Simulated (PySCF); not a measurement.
Bk⁶⁹⁺: ionisation energy

Bk⁶⁹⁺ [Ar] 3d10 (1S) → Bk⁷⁰⁺ [Ar] 3d9 (2D), as a difference of total energies. All numbers are calculated (PySCF 2.14, scalar relativity by spin-free X2C-1e, in an even-tempered Gaussian basis (17 s from 22 bohr⁻², ratio 2.5; 13 p from 29 bohr⁻², ratio 2.5; 7 d from 29 bohr⁻², ratio 2.5; 4 f from 120 bohr⁻², ratio 2.7; 3 g from 170 bohr⁻², ratio 2.7)). Correlated levels: outer shells: [Ne] frozen; virtual orbitals above 40 to 60 times the deepest correlated orbital energy dropped. The calculations carry no spin-orbit coupling.

```json
{"method": "UHF", "ionisation energy (eV)": "8600.9"}
{"method": "LDA", "ionisation energy (eV)": "8595.2"}
{"method": "PBE", "ionisation energy (eV)": "8594.6"}
{"method": "PBE0", "ionisation energy (eV)": "8596.8"}
{"method": "r2SCAN", "ionisation energy (eV)": "8597.8"}
{"method": "r2SCANh", "ionisation energy (eV)": "8598.3"}
{"method": "B3LYP", "ionisation energy (eV)": "8596.4"}
{"method": "MP2 (outer shells)", "ionisation energy (eV)": "8602.5"}
{"method": "SCS-MP2 (outer shells)", "ionisation energy (eV)": "8602.2"}
```

A first-order spin-orbit estimate (lowest level to lowest level, LS coupling) adds -96.512 eV.

Breit and QED terms and the two-electron picture change are absent.

For comparison: 8500 ± 50 eV (theoretical estimate listed by NIST; NIST Atomic Spectra Database, ionization energies).
